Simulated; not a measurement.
A set of 12 reactions (redistribution), with CCSD(T)/CBS values in kJ/mol:

```
                                                                           reaction     ΔE
      `C[O][Sc]([NH2])[OH]` + `[OH][Ge][F]` → `[NH2][Sc]([OH])[OH]` + `C[O][Ge][F]`    3.5
      `[Cl][GeH]1[CH2][O]1` + `C=N[SiH2]NC` → `C=[N][GeH]1[CH2][O]1` + `CN[SiH2]Cl`   -6.6
                        `BB(C)C` + `C#[C][GeH2][F]` → `C#CB(C)C` + `[BH2][GeH2][F]`  -42.1
                `O[SiH2]BO[SiH3]` + `O=CS[SiH3]` → `[SiH3]BO[SiH3]` + `O=CS[SiH2]O`  -26.0
                                  `CO[SiH2]P` + `SB(S)Cl` → `P[SiH2]Cl` + `COB(S)S`  -46.1
              `B[SiH2]CS[SiH3]` + `C[SiH](N)Cl` → `B[SiH](C)Cl` + `N[SiH2]CS[SiH3]`   13.2
`CC(=O)[O][Ge]([F])([F])[F]` + `COB(C)F` → `C[O][Ge]([F])([F])[F]` + `CB(F)OC(C)=O`   23.0
                                  `C[SiH2]B(F)F` + `FBBr` → `FBB(F)F` + `C[SiH2]Br`   -3.4
                            `BC[SiH](C)Cl` + `NB1OC1F` → `BB1OC1F` + `C[SiH](Cl)CN`  217.6
                               `[CH3][Cd][F]` + `BB(O)S` → `[F][Cd][SH]` + `BB(C)O`  -24.4
    `CN[Si](F)(Cl)OC` + `N[SiH]([SiH3])Cl` → `CO[Si](F)(Cl)Cl` + `CN[SiH](N)[SiH3]`   31.5
           `COB(N)O[SiH3]` + `C[S][GeH2][Cl]` → `NBO[SiH3]` + `C[O][GeH]([Cl])[S]C`   69.5
```

Program: an electronic-structure code. Geometries: PBE0-D4/def2-TZVP. ΔE: electronic, gas phase. CCSD(T)/CBS adds triple-zeta CCSD(T) − MP2 to the extrapolated MP2 energy (def2 sets, frozen cores). This one scheme is used for every species. Functionals use def2-TZVPP. B3LYP here is the variant with VWN-RPA as its local correlation; programs differ in this. Elements past krypton have def2 core potentials. For Br, Cd, Ge, Sc outer-core shells are correlated without core-valence functions, which leaves a few kJ/mol of doubt a bond. Scalar relativity is left out up to krypton. Each species was taken in one conformer, which may not be the lowest. Close contacts that the SMILES don't draw, and that count in the energies: Ge···O 2.15 Å in `CC(=O)[O][Ge]([F])([F])[F]`.

Question: Give the mean, mean absolute and largest difference (level minus CCSD(T)/CBS, kJ/mol) for: PBE-D4, B3LYP-D4, ωB97X-V, B2PLYP, PBE, r2SCAN, B3LYP, HF/def2-TZVPP, SCS-MP2/def2-TZVPP, CCSD(T)/def2-TZVPP, SCS-MP2/def2-QZVPP, HF/CBS(def2), MP2/CBS(def2), CCSD/CBS(def2). (An estimate is asked.)

Answer: the program gave:
```tsv
level	mean	mean absolute	largest
PBE-D4	1.6	4.4	11.7
B3LYP-D4	0.4	2.0	5.1
ωB97X-V	0.1	1.4	-4.3
B2PLYP	1.0	1.6	5.3
PBE	1.7	4.3	10.8
r2SCAN	2.2	3.0	8.9
B3LYP	0.5	2.4	6.3
HF/def2-TZVPP	-2.4	8.5	-24.8
SCS-MP2/def2-TZVPP	1.3	3.2	10.3
CCSD(T)/def2-TZVPP	1.7	2.3	8.5
SCS-MP2/def2-QZVPP	0.4	2.8	-4.9
HF/CBS(def2)	-2.7	9.0	-27.2
MP2/CBS(def2)	0.8	2.7	11.1
CCSD/CBS(def2)	-0.6	1.8	-5.3
```

The largest T1 diagnostic in the set is 0.017, for `O=CS[SiH3]` (customary mark 0.02).

CCSD(T)/CBS is a level of theory with its own doubt, and the functionals carry their triple-zeta basis error, so these figures describe this set and don't rank the functionals.

Wall times of runs on species here (4 to 15 atoms): PBE-D4/def2-TZVPP single point (48 runs), 0.65 to 17 s each on 2 to 4 threads, plus one NVIDIA H100 GPU for 8 of the runs; B3LYP-D4/def2-TZVPP single point (48 runs), 0.9 to 26 s each on 2 to 4 threads, plus one NVIDIA H100 GPU for 8 of the runs; wB97X-V/def2-TZVPP single point (48 runs), 1.8 to 27 s each on 2 to 4 threads, plus one NVIDIA H100 GPU for 8 of the runs; MP2/def2-QZVPP single point (46 runs), 3.4 s to 1.8 min each on 2 to 4 threads, plus one NVIDIA H100 GPU for 9 of the runs; PBE0-D4/def2-TZVP relaxation (48 runs), 7 s to 2.1 min each on 2 to 4 threads, plus one NVIDIA H100 GPU for 11 of the runs; PBE0-D4/def2-TZVP vibrational analysis (32 runs), 13 s to 3.7 min each on 2 to 4 threads, plus one NVIDIA H100 GPU for 3 of the runs. They ran on various AMD EPYC, Arm Neoverse and Intel Xeon processors (where recorded). Some hosts and some GPUs were shared with other jobs. The program was a development build.
